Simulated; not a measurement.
Computed with an electronic-structure code on PBE0-D4/def2-TZVP structures; ΔE is electronic, products minus reactants. CCSD(T)/CBS adds triple-zeta CCSD(T) − MP2 to the extrapolated MP2 energy (def2 sets, frozen cores). This one scheme is used for every species. DFT in def2-TZVPP. One conformer a species, not always the lowest.

Consider the hydrogenolysis of the Si–N bond: `CO[Si](C)(N)Cl` + H₂ → `CO[SiH](C)Cl` + NH₃.

`CO[Si](C)(N)Cl`:

Cartesian coordinates in Å:
```
C -0.151 -1.560 1.592
O 0.393 -0.373 1.057
Si -0.211 0.411 -0.240
C 0.878 1.884 -0.471
N -0.381 -0.621 -1.582
Cl -2.150 1.021 0.149
H 0.581 -1.990 2.277
H -0.372 -2.287 0.804
H -1.071 -1.350 2.145
H 0.931 2.472 0.447
H 1.892 1.568 -0.731
H 0.498 2.520 -1.274
H -1.239 -0.679 -2.101
H 0.403 -1.017 -2.072
```

H₂:

```xyz
2

H     0.254   -0.078    0.262
H    -0.254    0.078   -0.262
```

`CO[SiH](C)Cl`:

Cartesian coordinates in Å:
```
C 0.484 1.594 -0.920
O 1.147 0.613 -0.154
Si 0.578 -0.880 0.166
C -1.020 -0.865 1.105
Cl 0.244 -1.884 -1.610
H 0.297 1.240 -1.938
H -0.469 1.883 -0.465
H 1.126 2.475 -0.968
H 1.665 -1.578 0.880
H -1.812 -0.379 0.531
H -0.899 -0.333 2.053
H -1.341 -1.887 1.321
```

NH₃:

Cartesian coordinates in Å:
```
N 0.122 -0.020 0.253
H 0.288 -0.844 -0.312
H -0.881 0.091 0.329
H 0.471 0.773 -0.270
```

Is it downhill or uphill in electronic energy at CCSD(T)/CBS, and by how much? (Estimate.)

The calculation gave: Uphill: ΔE = +0.54 eV.

What do these levels give: PBE-D4, B2PLYP, PBE, HF/def2-QZVPP, MP2/CBS(def2), CCSD/CBS(def2)? (Best estimate.)

The calculation gave: PBE-D4 0.50, B2PLYP 0.49, PBE 0.43, HF/def2-QZVPP 0.38, MP2/CBS(def2) 0.60, CCSD/CBS(def2) 0.50 eV.

Largest T1 diagnostic among the species: 0.010.

The D4 term adds +0.11 eV with B3LYP and +0.06 eV with PBE0; it sums over pairs of atoms, weighted by their polarisabilities, and B3LYP, whose exchange is more repulsive, gets the larger term. In def2-TZVPP, CCSD(T) changes the Hartree–Fock value by +0.14 eV (the triples alone add +0.03 eV) and MP2 changes it by +0.20 eV.

B3LYP here is the variant with VWN-RPA as its local correlation; programs differ in this.

Wall times of runs on species here (2 to 14 atoms): PBE0-D4/def2-TZVPP single point (4 runs), 0.05 to 2.5 s each on 2 to 4 threads, plus one NVIDIA H100 GPU for one of the runs; CCSD(T)/def2-TZVPP single point (4 runs), 0.1 to 62 s each on 2 to 4 threads, plus one NVIDIA H100 GPU for one of the runs; MP2/def2-QZVPP single point (2 runs), 4.2 to 9 s each on 2 to 4 threads, plus one NVIDIA H100 GPU for one of the runs; PBE0-D4/def2-TZVP relaxation (4 runs), 0.15 to 41 s each on 2 to 4 threads, plus one NVIDIA H100 GPU for one of the runs. The processor was AMD EPYC 7R13 (where recorded). Some hosts and some GPUs were shared, and the program was a development build.
